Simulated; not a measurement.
The numbers below are computed, except where a source is named.
Question: Valence configurations of Fl I (all share [Rn]). Level of theory: Dirac Kohn-Sham, PBE, spin-unpolarised, spherical densities, finite nucleus; open shells fill j = l - 1/2 first; Fermi nuclear charge, rms radius 6.1 fm (estimated from 0.836 A^(1/3) + 0.57 fm) (a radial shooting solver on a logarithmic mesh with Libxc functionals). Order these by energy: 5f14 6d10 7s2 7p2; 5f14 6d8 7s2 7p4; 5f14 6d10 7s1 7p3; 5f13 6d8.5 7s2 7p4.5; 5f13 6d9 7s2 7p4; 5f13 6d10 7s2 7p3; 5f14 6d10 7s1.5 7p2.5; 5f13 6d8.5 7s1 7p5.5; 5f13 6d10 7s1 7p4; 5f14 6d9 7s2 7p3.

Answer: From the lowest, in eV above it: 5f14 6d10 7s2 7p2 0.000; 5f14 6d10 7s1.5 7p2.5 6.036; 5f14 6d10 7s1 7p3 12.347; 5f14 6d9 7s2 7p3 12.716; 5f14 6d8 7s2 7p4 27.997; 5f13 6d10 7s2 7p3 95.000; 5f13 6d10 7s1 7p4 109.19; 5f13 6d9 7s2 7p4 111.52; 5f13 6d8.5 7s2 7p4.5 120.74; 5f13 6d8.5 7s1 7p5.5 137.00. A standard periodic table (an extrapolation for this element) lists [Rn] 5f14 6d10 7s2 7p2 as the ground configuration; this level of theory agrees among the configurations tried. The energies are those of spherical spin-averaged densities, not of single terms.

Cost: 10 timed runs behind this needed 0.28 to 0.29 s of wall time each (median 0.29 s), on one thread (processor not recorded).
